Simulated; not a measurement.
Cost and result for the atomization energy of CH$_{7}$AlSiTe (11 atoms, 11 bonds).

Z-matrix (Å, degrees):
```
C
Te 1 2.149
H 1 1.088 2 108.9
H 1 1.087 2 108.5 3 121.0
H 1 1.088 2 107.4 3 -119.1
Si 2 2.612 1 93.0 3 -42.2
Al 2 2.803 1 92.6 3 10.7
H 6 1.489 2 103.5 1 -147.6
H 6 1.490 2 102.3 1 -35.3
H 7 1.587 2 104.9 1 21.0
H 7 1.584 2 109.9 1 159.2
```

The species carries charge 0 and has multiplicity 1. Correlated methods include outer-core shells of Te, which these sets cover unevenly. Te takes the def2 core potential. The bonds changed during the relaxation, so this is another structure than the one it started from. Geometry: relaxed with PBE0-D4/def2-TZVP. It is one conformer, not always the lowest. Program: an electronic-structure code. All runs use 4 threads of an AMD EPYC 9R45 on a shared host. Times are those of one run each, without the atoms' runs, and a repeat can differ threefold. Electronic energies, without spin–orbit coupling; frozen cores. CCSD(T)/CBS adds CCSD(T) − MP2 in def2-TZVPP to the MP2 limit, and its time is that of the two runs behind it. T1 = 0.012. With those shells the extrapolation isn't a true limit. B3LYP takes the VWN-RPA correlation (the form of Gaussian; ORCA's B3LYP/G).

CCSD(T)/CBS is a level of theory with its own doubt, some kJ/mol a heavy atom from the limit and from the frozen cores, so smaller differences don't rank the functionals.

```tsv
level	functions	wall time
PBE-D4/def2-TZVPP (with forces)	263	1.2 s
PBE0-D4/def2-TZVPP	263	1.5 s
r2SCAN-D4/def2-TZVPP (with forces)	263	2.1 s
B3LYP-D4/def2-TZVPP (with forces)	263	2.3 s
B2PLYP/def2-TZVPP	263	2.8 s
ωB97X-V/def2-TZVPP	263	3.6 s
ωB97M-V/def2-TZVPP (with forces)	263	5.5 s
MP2/def2-QZVPP	489	9.5 s
CCSD(T)/def2-TZVPP	263	63 s
CCSD(T)/CBS(def2)	–	73 s
```

Problem. What atomization energy does each give, and how far from CCSD(T)/CBS? (An estimate is asked.)

Solution. The calculation gave: 
```json
{"level": "PBE-D4/def2-TZVPP (with forces)", "atomization (kJ/mol)": "3247.6", "difference from CCSD(T)/CBS": "-14.5", "per bond": "-1.3"}
{"level": "PBE0-D4/def2-TZVPP", "atomization (kJ/mol)": "3223.5", "difference from CCSD(T)/CBS": "-38.6", "per bond": "-3.5"}
{"level": "r2SCAN-D4/def2-TZVPP (with forces)", "atomization (kJ/mol)": "3246.0", "difference from CCSD(T)/CBS": "-16.1", "per bond": "-1.5"}
{"level": "B3LYP-D4/def2-TZVPP (with forces)", "atomization (kJ/mol)": "3228.6", "difference from CCSD(T)/CBS": "-33.5", "per bond": "-3.0"}
{"level": "B2PLYP/def2-TZVPP", "atomization (kJ/mol)": "3177.2", "difference from CCSD(T)/CBS": "-84.9", "per bond": "-7.7"}
{"level": "ωB97X-V/def2-TZVPP", "atomization (kJ/mol)": "3253.1", "difference from CCSD(T)/CBS": "-9.0", "per bond": "-0.8"}
{"level": "ωB97M-V/def2-TZVPP (with forces)", "atomization (kJ/mol)": "3225.9", "difference from CCSD(T)/CBS": "-36.2", "per bond": "-3.3"}
{"level": "MP2/def2-QZVPP", "atomization (kJ/mol)": "3213.4", "difference from CCSD(T)/CBS": "-48.7", "per bond": "-4.4"}
{"level": "CCSD(T)/def2-TZVPP", "atomization (kJ/mol)": "3162.7", "difference from CCSD(T)/CBS": "-99.4", "per bond": "-9.0"}
{"level": "CCSD(T)/CBS(def2)", "atomization (kJ/mol)": "3262.1", "difference from CCSD(T)/CBS": "0.0", "per bond": "0.0"}
```

From PBE to PBE0 (25 % exact exchange), in def2-TZVPP and without D4, the atomization energy moves by −19.8 kJ/mol: exact exchange takes away binding that semilocal exchange gives to molecules. In def2-TZVPP, CCSD(T) changes the Hartree–Fock value by +785.9 kJ/mol (the triples alone add +46.4 kJ/mol) and MP2 changes it by +778.1 kJ/mol; breaking electron pairs costs correlation energy, which Hartree–Fock lacks. The D4 term adds +50.3 kJ/mol with B3LYP and +26.4 kJ/mol with PBE0; it sums over pairs of atoms, weighted by their polarisabilities, and B3LYP, whose exchange is more repulsive, gets the larger term.

Spin–orbit coupling would lower the free Te atoms strongly, and the atomization energy with them, by more than many differences here.
